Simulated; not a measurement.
# Si29H35-Cl (charge 0, multiplicity 1)

Computed with CAM-B3LYP-D3(BJ)/def2-SVP // PBE-D3(BJ)/def2-SVP.

The HOMO is -8.25 eV, the dipole moment is 1.55 D and the LUMO comes out as -0.77 eV. The HOMO–LUMO gap comes out as 7.48 eV and the total energy comes out as -8874.4044 Ha. The cost comes out as about 13 core-minutes (a rough figure).

```xyz
65

Cl    -3.8648    -3.8733     1.2650
Si    -2.6786    -2.6841    -0.0218
Si    -4.0746    -1.4612    -1.4719
Si    -2.7121     0.0036    -2.7309
Si    -1.4608    -1.4612    -4.0938
Si     0.0071    -2.7108    -2.7327
Si    -1.4549    -4.0769    -1.4745
Si     1.3699    -1.3524    -1.3671
Si     2.7327     0.0112    -2.7265
Si     4.0911     1.4781    -1.4710
Si     2.7314     2.7355    -0.0074
Si     1.4722     4.0928    -1.4718
Si     0.0085     2.7315    -2.7278
Si     1.4757     1.4760    -4.0854
Si    -1.3538     1.3684    -1.3673
Si    -2.7240     2.7197    -0.0024
Si    -1.4706     4.0822     1.4614
Si    -0.0056     2.7217     2.7158
Si    -1.4716     1.4634     4.0735
Si    -2.7251    -0.0026     2.7125
Si    -4.0862     1.4633     1.4606
Si    -1.3319    -1.3333     1.3547
Si     0.0002    -2.7225     2.7151
Si     1.4676    -1.4685     4.0740
Si     2.7234    -0.0022     2.7145
Si     4.0839    -1.4670     1.4599
Si     2.7208    -2.7225    -0.0018
Si     1.4650    -4.0841     1.4626
Si     1.3708     1.3723     1.3544
Si     0.0185     0.0185    -0.0145
H     -4.7035    -2.4482    -2.4257
H     -5.1744    -0.7567    -0.7312
H     -3.5857     0.8861    -3.5936
H     -2.4325    -2.4345    -4.7175
H     -0.7451    -0.7433    -5.2043
H      0.8910    -3.5820    -3.5963
H     -2.4423    -4.7055    -2.4281
H     -0.7485    -5.1770    -0.7362
H      3.6005    -0.8724    -3.5938
H      5.2020     0.7626    -0.7533
H      4.7186     2.4474    -2.4447
H      3.5982     3.6038     0.8761
H      0.7541     5.2023    -0.7546
H      2.4408     4.7220    -2.4450
H     -0.8760     3.5977    -3.5958
H      0.7596     0.7581    -5.1957
H      2.4461     2.4475    -4.7147
H     -3.5895     3.5833    -0.8920
H     -2.4415     4.7109     2.4329
H     -0.7546     5.1919     0.7428
H      0.8763     3.5892     3.5853
H     -2.4405     2.4370     4.7019
H     -0.7531     0.7477     5.1835
H     -3.5768    -0.9096     3.5685
H     -5.1993     0.7503     0.7439
H     -4.7100     2.4371     2.4317
H     -0.9058    -3.5741     3.5723
H      0.7537    -0.7500     5.1852
H      2.4420    -2.4375     4.7010
H      3.5910     0.8811     3.5826
H      4.7143    -2.4365     2.4315
H      5.1922    -0.7509     0.7392
H      3.5843    -3.5884    -0.8910
H      0.7507    -5.1969     0.7468
H      2.4396    -4.7080     2.4327
```
